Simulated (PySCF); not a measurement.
**Finite-field polarisability of Ne⁺ (neon, charge +1)**

[He] 2s2 2p5, 2P determinant. Computed with PySCF 2.14 in aug-cc-pVDZ-DK (4s3p2d, 23 functions), with scalar relativity by spin-free X2C-1e. Frozen: 1s2. Energy changes in a uniform field (μhartree):

```
axis  F (au)        HF       MP2      CCSD   CCSD(T)
   x   0.013  -102.705  -105.795  -105.876  -106.034
   x   0.026  -410.834  -423.201  -423.524  -424.156
   y   0.013   -93.760   -98.159   -98.496   -98.707
   y   0.026  -375.095  -392.704  -394.052  -394.897
```

By symmetry the remaining axis equals y.

Q: Derive α along x at CCSD(T) from the two fields.

A: With ΔE = −αF²/2 − γF⁴/24, α = −(16 ΔE(F) − ΔE(2F))/(6F²) = 1.255 bohr³.

Q: And the mean polarisability at each level?

A: The components xx, yy, zz at CCSD(T) are 1.255, 1.168, 1.168, the third axis being equal by symmetry to one of the two computed. Means: HF 1.145, MP2 1.192, CCSD 1.195, CCSD(T) 1.197 bohr³.

A double-zeta set is small for polarisabilities.
